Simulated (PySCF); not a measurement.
CmO: f occupation and spin

Unrestricted PBE0; basis Cm ANO-RCC-VDZP, O ANO-RCC-VDZP; spin-free X2C with a Gaussian nucleus; PySCF 2.14. The search starts from ions with several 5f fillings and holds each by maximum overlap.

The lowest solution has 2Ms+1 = 9, about 7.1 5f electrons, near 1.84 Å.

The lowest solution of each spin and filling, followed along the bond (rough minima from three points):

| 2Ms+1 | 5f population | ⟨S²⟩ at the start | R at minimum (Å) | Te (eV) |
| --- | --- | --- | --- | --- |
| 9 | 7.15 | 20.03 | 1.84 | 0.00 |
| 7 | 7.17 | 12.99 | 1.84 | 0.42 |
| 7 | 7.70 | 12.08 | 1.84 | 2.69 |

Solutions at the starting distance of 1.941 Å, counted from the lowest; the search is not exhaustive:

```json
{"2Ms+1": "9", "5f population": "7.15", "E (eV)": "0.00", "⟨S²⟩": "20.03", "⟨Lz²⟩": "0.0", "μ (D)": "-5.83"}
{"2Ms+1": "7", "5f population": "7.17", "E (eV)": "0.43", "⟨S²⟩": "12.99", "⟨Lz²⟩": "0.0", "μ (D)": "-5.57"}
{"2Ms+1": "9", "5f population": "7.10", "E (eV)": "1.90", "⟨S²⟩": "20.04", "⟨Lz²⟩": "4.0", "μ (D)": "-7.08"}
{"2Ms+1": "7", "5f population": "7.06", "E (eV)": "2.53", "⟨S²⟩": "12.85", "⟨Lz²⟩": "1.0", "μ (D)": "-2.18"}
{"2Ms+1": "7", "5f population": "7.70", "E (eV)": "2.67", "⟨S²⟩": "12.08", "⟨Lz²⟩": "4.0", "μ (D)": "-5.82"}
{"2Ms+1": "7", "5f population": "7.37", "E (eV)": "2.76", "⟨S²⟩": "12.76", "⟨Lz²⟩": "4.0", "μ (D)": "-6.84"}
{"2Ms+1": "9", "5f population": "7.16", "E (eV)": "2.76", "⟨S²⟩": "20.03", "⟨Lz²⟩": "1.0", "μ (D)": "-4.85"}
{"2Ms+1": "7", "5f population": "7.82", "E (eV)": "2.77", "⟨S²⟩": "12.07", "⟨Lz²⟩": "9.0", "μ (D)": "-6.23"}
{"2Ms+1": "9", "5f population": "7.98", "E (eV)": "4.59", "⟨S²⟩": "20.02", "⟨Lz²⟩": "4.0", "μ (D)": "-3.15"}
{"2Ms+1": "9", "5f population": "8.00", "E (eV)": "4.68", "⟨S²⟩": "20.01", "⟨Lz²⟩": "9.0", "μ (D)": "-3.04"}
{"2Ms+1": "9", "5f population": "7.77", "E (eV)": "4.91", "⟨S²⟩": "20.10", "⟨Lz²⟩": "0.0", "μ (D)": "-2.76"}
{"2Ms+1": "7", "5f population": "6.59", "E (eV)": "5.16", "⟨S²⟩": "12.01", "⟨Lz²⟩": "4.0", "μ (D)": "-4.09"}
{"2Ms+1": "9", "5f population": "6.44", "E (eV)": "5.48", "⟨S²⟩": "20.01", "⟨Lz²⟩": "8.0", "μ (D)": "-5.24"}
```

Partly filled real f orbitals mix terms, so no term symbols are given. A population far from a whole number shows f orbitals mixing with d and ligand orbitals, not a clean configuration. A positive dipole means Cm(−)O(+).

Spin–orbit coupling is left out, which matters for elements this heavy, above all for dissociation energies. Counting both spins, an empty level lies below a filled one in some of these solutions, because spin and occupation are held. With d or f electrons several states lie close, and the lowest PBE0 determinant need not be the measured ground state.

Run time: a run of the PySCF calculation behind this (2 atoms in its input) took 6.6 min of wall time on 2 threads of Arm Neoverse V2. The host was shared with other jobs.
